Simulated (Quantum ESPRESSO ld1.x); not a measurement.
ld1.x (Quantum ESPRESSO 7.5) input

```
 &input
    zed=99.0,
    iswitch=1,
    rel=1,
    lsd=1,
    dft='SLA-VWN',
    config='[Rn] 5f9 7s0 6d0',
    verbosity='high',
    prefix='ld1',
    max_out_wfc=37,
    file_charge='ld1.rho',
 /
```

Command: `OMP_NUM_THREADS=1 ld1.x < ld1.in > ld1.out`

Standard output:

```
     Program LD1 v.7.5 starts

     --------------------------- All-electron run ----------------------------

     scalar relativistic calculation

     atomic number is 99.00
     dft =SLA-VWN   lsd =1 sic =0 latt =0  beta=0.20 tr2=1.0E-14
     Exchange-correlation= SLA-VWN
                           (   1   2   0   0   0   0   0)
     mesh =2151 r(mesh) =  99.97100 a.u. xmin = -8.00 dx = 0.00800
     1 Ry =  13.60569312 eV, c = 137.03599908

     n l     nl                  e(Ry)          e(Ha)          e(eV)
     1 0     1S 1( 1.00)  -10240.001638510   -5120.000819255-139322.3198725
     2 0     2S 1( 1.00)   -1973.397576562    -986.698788281 -26849.4418364
     2 1     2P 1( 3.00)   -1590.863879078    -795.431939539 -21644.8057392
     3 0     3S 1( 1.00)    -512.264750084    -256.132375042  -6969.7169874
     3 1     3P 1( 3.00)    -408.013819804    -204.006909902  -5551.3108222
     4 0     4S 1( 1.00)    -138.456560834     -69.228280417  -1883.7974776
     4 1     4P 1( 3.00)    -104.550537150     -52.275268575  -1422.4825243
     3 2     3D 1( 5.00)    -328.358840537    -164.179420268  -4467.5496186
     5 0     5S 1( 1.00)     -34.510822537     -17.255411268   -469.5436609
     5 1     5P 1( 3.00)     -23.648005872     -11.824002936   -321.7475109
     4 2     4D 1( 5.00)     -74.241822993     -37.120911496  -1010.1114605
     6 0     6S 1( 1.00)      -7.667407574      -3.833703787   -104.3203945
     5 2     5D 1( 5.00)     -13.293447914      -6.646723957   -180.8665729
     4 3     4F 1( 7.00)     -43.379277880     -21.689638940   -590.2051427
     6 1     6P 1( 3.00)      -4.975619739      -2.487809869    -67.6967553
     5 3     5F 1( 7.00)      -3.807728685      -1.903864343    -51.8067880
     7 0     7S 1( 0.00)      -2.510611724      -1.255305862    -34.1586127
     6 2     6D 1( 0.00)      -2.628723614      -1.314361807    -35.7656068
     1 0     1S 2( 1.00)  -10240.001782514   -5120.000891257-139322.3218318
     2 0     2S 2( 1.00)   -1973.394174167    -986.697087083 -26849.3955444
     2 1     2P 2( 3.00)   -1590.860556242    -795.430278121 -21644.7605297
     3 0     3S 2( 1.00)    -512.211412702    -256.105706351  -6968.9912953
     3 1     3P 2( 3.00)    -407.957770708    -203.978885354  -5550.5482354
     4 0     4S 2( 1.00)    -138.417145949     -69.208572974  -1883.2612107
     4 1     4P 2( 3.00)    -104.513923774     -52.256961887  -1421.9843740
     3 2     3D 2( 5.00)    -328.313017331    -164.156508665  -4466.9261621
     5 0     5S 2( 1.00)     -34.345335456     -17.172667728   -467.2920944
     5 1     5P 2( 3.00)     -23.445069073     -11.722534537   -318.9864151
     4 2     4D 2( 5.00)     -74.201398563     -37.100699282  -1009.5614581
     6 0     6S 2( 1.00)      -7.476413294      -3.738206647   -101.7217849
     5 2     5D 2( 5.00)     -13.065182189      -6.532591094   -177.7608595
     4 3     4F 2( 7.00)     -43.323232014     -21.661616007   -589.4425999
     6 1     6P 2( 3.00)      -4.838579728      -2.419289864    -65.8322309
     5 3     5F 2( 2.00)      -3.589341850      -1.794670925    -48.8354837
     7 0     7S 2( 0.00)      -2.474537257      -1.237268628    -33.6677945
     6 2     6D 2( 0.00)      -2.561189646      -1.280594823    -34.8467604

     final scf error:  4.9E-15 reached in  31 iterations

     Etot =  -67623.117364 Ry,  -33811.558682 Ha, -920059.382870 eV
     Total magnetization:    5.00 Bohr mag.

     Ekin =   82588.107736 Ry,   41294.053868 Ha, 1123668.449464 eV
     Encl = -173730.771728 Ry,  -86865.385864 Ha,-2363727.566155 eV
     Eh   =   24565.135519 Ry,   12282.567760 Ha,  334225.695402 eV
     Exc  =   -1045.588891 Ry,    -522.794445 Ha,  -14225.961581 eV

     normalization and overlap integrals

     s(1S/1S) =  1.000000  <r> =   0.0122  <r2> =    0.0002  r(max) =   0.0070
     s(1S/2S) = -0.065478
     s(1S/3S) = -0.028415
     s(1S/4S) = -0.014589
     s(1S/5S) = -0.007586
     s(1S/6S) = -0.003491
     s(1S/7S) = -0.001569
     s(2S/2S) =  1.000000  <r> =   0.0511  <r2> =    0.0031  r(max) =   0.0430
     s(2S/3S) = -0.019024
     s(2S/4S) = -0.009275
     s(2S/5S) = -0.004761
     s(2S/6S) = -0.002184
     s(2S/7S) = -0.000981
     s(2P/2P) =  1.000000  <r> =   0.0487  <r2> =    0.0029  r(max) =   0.0375
     s(2P/3P) = -0.013945
     s(2P/4P) = -0.006503
     s(2P/5P) = -0.003209
     s(2P/6P) = -0.001329
     s(3S/3S) =  1.000000  <r> =   0.1321  <r2> =    0.0200  r(max) =   0.1226
     s(3S/4S) = -0.006948
     s(3S/5S) = -0.003417
     s(3S/6S) = -0.001552
     s(3S/7S) = -0.000696
     s(3P/3P) =  1.000000  <r> =   0.1383  <r2> =    0.0222  r(max) =   0.1265
     s(3P/4P) = -0.005595
     s(3P/5P) = -0.002645
     s(3P/6P) = -0.001086
     s(4S/4S) =  1.000000  <r> =   0.2839  <r2> =    0.0909  r(max) =   0.2706
     s(4S/5S) = -0.002545
     s(4S/6S) = -0.001123
     s(4S/7S) = -0.000501
     s(4P/4P) =  1.000000  <r> =   0.3095  <r2> =    0.1087  r(max) =   0.2931
     s(4P/5P) = -0.002022
     s(4P/6P) = -0.000808
     s(3D/3D) =  1.000000  <r> =   0.1263  <r2> =    0.0186  r(max) =   0.1044
     s(3D/4D) = -0.004109
     s(3D/5D) = -0.001741
     s(3D/6D) = -0.000568
     s(5S/5S) =  1.000000  <r> =   0.5768  <r2> =    0.3719  r(max) =   0.5515
     s(5S/6S) = -0.000775
     s(5S/7S) = -0.000340
     s(5P/5P) =  1.000000  <r> =   0.6542  <r2> =    0.4802  r(max) =   0.6169
     s(5P/6P) = -0.000548
     s(4D/4D) =  1.000000  <r> =   0.3199  <r2> =    0.1176  r(max) =   0.2955
     s(4D/5D) = -0.001497
     s(4D/6D) = -0.000478
     s(6S/6S) =  1.000000  <r> =   1.2401  <r2> =    1.7139  r(max) =   1.1421
     s(6S/7S) = -0.000194
     s(5D/5D) =  1.000000  <r> =   0.7546  <r2> =    0.6460  r(max) =   0.6900
     s(5D/6D) = -0.000316
     s(4F/4F) =  1.000000  <r> =   0.3101  <r2> =    0.1118  r(max) =   0.2538
     s(4F/5F) = -0.000829
     s(6P/6P) =  1.000000  <r> =   1.5203  <r2> =    2.5838  r(max) =   1.3728
     s(5F/5F) =  1.000000  <r> =   1.0453  <r2> =    1.2990  r(max) =   0.8360
     s(7S/7S) =  1.000000  <r> =   2.7041  <r2> =    8.0947  r(max) =   2.5418
     s(6D/6D) =  1.000000  <r> =   2.0954  <r2> =    4.9401  r(max) =   1.8310
     s(1S/1S) =  1.000000  <r> =   0.0122  <r2> =    0.0002  r(max) =   0.0070
     s(1S/2S) = -0.065478
     s(1S/3S) = -0.028417
     s(1S/4S) = -0.014587
     s(1S/5S) = -0.007604
     s(1S/6S) = -0.003456
     s(1S/7S) = -0.001550
     s(2S/2S) =  1.000000  <r> =   0.0511  <r2> =    0.0031  r(max) =   0.0430
     s(2S/3S) = -0.019025
     s(2S/4S) = -0.009273
     s(2S/5S) = -0.004772
     s(2S/6S) = -0.002162
     s(2S/7S) = -0.000969
     s(2P/2P) =  1.000000  <r> =   0.0487  <r2> =    0.0029  r(max) =   0.0375
     s(2P/3P) = -0.013946
     s(2P/4P) = -0.006503
     s(2P/5P) = -0.003218
     s(2P/6P) = -0.001304
     s(3S/3S) =  1.000000  <r> =   0.1321  <r2> =    0.0200  r(max) =   0.1226
     s(3S/4S) = -0.006948
     s(3S/5S) = -0.003425
     s(3S/6S) = -0.001537
     s(3S/7S) = -0.000688
     s(3P/3P) =  1.000000  <r> =   0.1382  <r2> =    0.0222  r(max) =   0.1265
     s(3P/4P) = -0.005595
     s(3P/5P) = -0.002652
     s(3P/6P) = -0.001066
     s(4S/4S) =  1.000000  <r> =   0.2839  <r2> =    0.0909  r(max) =   0.2706
     s(4S/5S) = -0.002551
     s(4S/6S) = -0.001111
     s(4S/7S) = -0.000495
     s(4P/4P) =  1.000000  <r> =   0.3095  <r2> =    0.1087  r(max) =   0.2931
     s(4P/5P) = -0.002027
     s(4P/6P) = -0.000793
     s(3D/3D) =  1.000000  <r> =   0.1262  <r2> =    0.0186  r(max) =   0.1044
     s(3D/4D) = -0.004110
     s(3D/5D) = -0.001745
     s(3D/6D) = -0.000550
     s(5S/5S) =  1.000000  <r> =   0.5759  <r2> =    0.3708  r(max) =   0.5515
     s(5S/6S) = -0.000769
     s(5S/7S) = -0.000337
     s(5P/5P) =  1.000000  <r> =   0.6531  <r2> =    0.4788  r(max) =   0.6169
     s(5P/6P) = -0.000540
     s(4D/4D) =  1.000000  <r> =   0.3198  <r2> =    0.1176  r(max) =   0.2955
     s(4D/5D) = -0.001501
     s(4D/6D) = -0.000463
     s(6S/6S) =  1.000000  <r> =   1.2482  <r2> =    1.7373  r(max) =   1.1513
     s(6S/7S) = -0.000190
     s(5D/5D) =  1.000000  <r> =   0.7538  <r2> =    0.6449  r(max) =   0.6900
     s(5D/6D) = -0.000307
     s(4F/4F) =  1.000000  <r> =   0.3100  <r2> =    0.1117  r(max) =   0.2538
     s(4F/5F) = -0.000822
     s(6P/6P) =  1.000000  <r> =   1.5376  <r2> =    2.6439  r(max) =   1.3839
     s(5F/5F) =  1.000000  <r> =   1.0591  <r2> =    1.3409  r(max) =   0.8360
     s(7S/7S) =  1.000000  <r> =   2.7320  <r2> =    8.2637  r(max) =   2.5622
     s(6D/6D) =  1.000000  <r> =   2.1334  <r2> =    5.1196  r(max) =   1.8606

     ------------------------ End of All-electron run ------------------------
```

Run on one thread of a shared host, so times are rough (Intel(R) Xeon(R) Processor @ 2.60GHz): 1 s of CPU time, 1.9 s wall, 31 iterations on 2151 mesh points.
